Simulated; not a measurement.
C$_{2}$H$_{8}$AlN, closed shell: a trajectory.

The input file, in.yaml:

```yaml
crystal:
  periodic: [false, false, false]
  atoms:
    - {symbol: Al, position_ang: [-0.010106, -0.169281, 0.064149]}
    - {symbol: C, position_ang: [0.523425, 1.258205, 1.286860]}
    - {symbol: N, position_ang: [-0.106703, -1.825586, 0.692477]}
    - {symbol: H, position_ang: [0.095243, -2.096084, 1.641390]}
    - {symbol: C, position_ang: [-0.442568, 0.137784, -1.816323]}
    - {symbol: H, position_ang: [-0.256274, 2.022904, 1.366856]}
    - {symbol: H, position_ang: [1.422302, 1.771114, 0.929157]}
    - {symbol: H, position_ang: [0.731731, 0.893756, 2.296169]}
    - {symbol: H, position_ang: [-0.370218, -2.634338, 0.153206]}
    - {symbol: H, position_ang: [-1.259313, 0.859293, -1.923019]}
    - {symbol: H, position_ang: [-0.740493, -0.776761, -2.335820]}
    - {symbol: H, position_ang: [0.412773, 0.558894, -2.355204]}
basis:
  gaussian: {orbitals: def2-SVP}
hamiltonian: {xc: pbe0, dispersion: d4}
md: {n_steps: 30, timestep: 0.75, temperature: 100, ensemble: npt_langevin, seed: 530, pressure: 1.0, initial_velocities: maxwell_boltzmann}
```

Command:

```bash
dft run in.yaml --threads 4 --pin off --events-out ev --progress --plain --max-ram 9574MiB
```

What the program printed:

```
Error: invalid value for `basis.gaussian`: such a run doesn't read md.pressure; remove what it names
```

The run took about 0.05 s on 4 CPU threads of an Intel Xeon Platinum 8488C (shared host).


The program refused the input. A pressure has no meaning for a molecule without a cell.